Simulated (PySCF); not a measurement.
## Polarisability as a sum over states

Compound: Cu(hfac)(C3H6), C₈H₇CuF₆O₂ (singlet state).
Bonds: Cu1–O2, Cu1–O14, Cu1–C16, Cu1–C17, O2–C3, C3–C4, C3–C8, C4–F5, C4–F6, C4–F7, C8–C9, C9–C10, C9–O14, C10–F11, C10–F12, C10–F13, C16–C17, C17–C18. Hydrogens: H15 on C8; H19, H20 on C16; H21 on C17; H22, H23, H24 on C18.

The calculation used TDDFT CAM-B3LYP/def2-SVPD, vertical, gas phase, core orbitals frozen in the response in PySCF. Geometry: PBE0-D3(BJ)/def2-SVP; no solvent, vibrations or thermal averaging.

Computed singlets:

```tsv
state	E (eV)	f
S1	3.82	0.0004
S2	4.56	0.187
S3	4.95	0.0000
S4	5.29	0.035
S5	5.51	0.0021
S6	5.58	0.0054
S7	5.68	0.103
S8	5.73	0.024
S9	5.73	0.015
S10	5.74	0.038
S11	5.92	0.051
S12	6.13	0.092
S13	6.14	0.019
S14	6.42	0.021
S15	6.55	0.035
```

Q: Build the mean polarisability up from these states and compare it with the full response value.

A: Each state adds f / ΔE² (ΔE in hartree, 27.2114 eV).

```
state  f/ΔE² (au)  running sum (au)  running share of α (%)
   S1        0.02              0.02                     0.0
   S2        6.63              6.65                     5.1
   S3        0.00              6.65                     5.1
   S4        0.94              7.59                     5.9
   S5        0.05              7.64                     5.9
   S6        0.13              7.77                     6.0
   S7        2.36             10.13                     7.8
   S8        0.54             10.67                     8.2
   S9        0.33             10.99                     8.5
  S10        0.85             11.84                     9.1
  S11        1.07             12.91                     9.9
  S12        1.81             14.72                    11.3
  S13        0.37             15.10                    11.6
  S14        0.37             15.47                    11.9
  S15        0.60             16.07                    12.4
```

The full response gives 129.76 au (19.23 Å³), so 113.7 au comes from the higher roots of the same equations.

Q: By how much does the contribution of these states grow at 532 nm?

A: With ω = 0.0856 hartree each state's term in the mean polarisability goes from f / ΔE² to f / (ΔE² − ω²); the sum over all 15 states goes from 16.07 to 20.21 au, a rise of 4.14 au.

The largest single term belongs to S2, which also has the largest f.

Run time: the TDDFT CAM-B3LYP/def2-SVPD run behind this (24 atoms in its input) needed 8.4 min of wall time on 2 threads of Intel Xeon Platinum 8259CL, with a peak memory of 4.3 GiB. The host was shared, so the time is rough.
